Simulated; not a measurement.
Reaction (ligand exchange at the Si–O bond): `C[SiH](O)O[Si](C)(O)O` + `C=C[SiH](O)O` → `C=C[Si@@H](O)O[Si@@H](C)O` + `C[Si](O)(O)O`

Gas-phase electronic energies from the program, PBE0-D4/def2-TZVP geometries. CCSD(T)/CBS is the MP2 limit (def2-TZVPP, def2-QZVPP) plus CCSD(T) − MP2 in def2-TZVPP, frozen cores. Functionals use def2-TZVPP. B3LYP here is the variant with VWN-RPA as its local correlation; programs differ in this. One conformer a species, not always the lowest.

| level | ΔE (eV) |
| --- | --- |
| B3LYP-D4 | -0.02 |
| CCSD(T)/def2-TZVPP | -0.03 |
| MP2/def2-QZVPP | -0.03 |
| CCSD/CBS(def2) | -0.02 |

Problem. What does CCSD(T)/CBS give? (An estimate is asked.)

Solution. The calculation gave: -0.02 eV. The listed levels differ from it by 0.00, -0.01, -0.01, 0.00 eV.

Largest T1 diagnostic among the species: 0.012.

CCSD(T)/CBS has its own doubt, a few kJ/mol and more with outer-core shells, so smaller differences from it don't rank the levels.

Wall times of runs on species here: PBE0-D4/def2-TZVP vibrational analysis (2 runs), 68 s to 2.1 min each. They ran on 4 threads of Arm Neoverse V2 (where recorded). Some shared hosts; development build.
